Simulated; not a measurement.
Values are calculated unless marked as measured or tabulated.
Rn VIII, 79 electrons, occupied as [Xe] 4f14 5d10 6s1. Code: a radial shooting solver on a logarithmic mesh with Libxc functionals. Model: Dirac Kohn-Sham, LDA (Slater exchange, Perdew-Wang correlation), spin-unpolarised, spherical densities, point nucleus; speed of light set to 102.777 atomic units (0.75 times the physical value, a model run).

Unscreened Slater integrals over Kohn-Sham orbitals (cm^-1). Large and small components are both included. Empty in this configuration: 6p1/2.

integral          value
F0(6s1/2,6s1/2)  133930
F0(6s1/2,5d5/2)  150040
G2(6s1/2,5d5/2)   46664
F0(6s1/2,5d3/2)  152120
G2(6s1/2,5d3/2)   41037
F0(6s1/2,5p3/2)  157500
G1(6s1/2,5p3/2)   26501
F0(6s1/2,6p1/2)  127630
G1(6s1/2,6p1/2)   87936
F0(5d5/2,5d5/2)  182190
F2(5d5/2,5d5/2)   96750
F4(5d5/2,5d5/2)   65506
F0(5d5/2,5d3/2)  186800
F2(5d5/2,5d3/2)   98791
G2(5d5/2,5d3/2)   98197
G4(5d5/2,5d3/2)   66521
F0(5d5/2,5p3/2)  199090
F2(5d5/2,5p3/2)  102640
G1(5d5/2,5p3/2)  126140
G3(5d5/2,5p3/2)   79174
F0(5d5/2,6p1/2)  140420
G3(5d5/2,6p1/2)   31037
F0(5d3/2,5d3/2)  191890
F2(5d3/2,5d3/2)  101660
F0(5d3/2,5p3/2)  205580
F2(5d3/2,5p3/2)  107750
G1(5d3/2,5p3/2)  135680
G3(5d3/2,5p3/2)   85183
F0(5d3/2,6p1/2)  142080
G1(5d3/2,6p1/2)   34452
F0(5p3/2,5p3/2)  223330
F2(5p3/2,5p3/2)  120340
F0(5p3/2,6p1/2)  146370
G2(5p3/2,6p1/2)   17116
F0(6p1/2,6p1/2)  122380

The calculation behind this needed 0.14 s of wall time on one thread (processor not recorded).
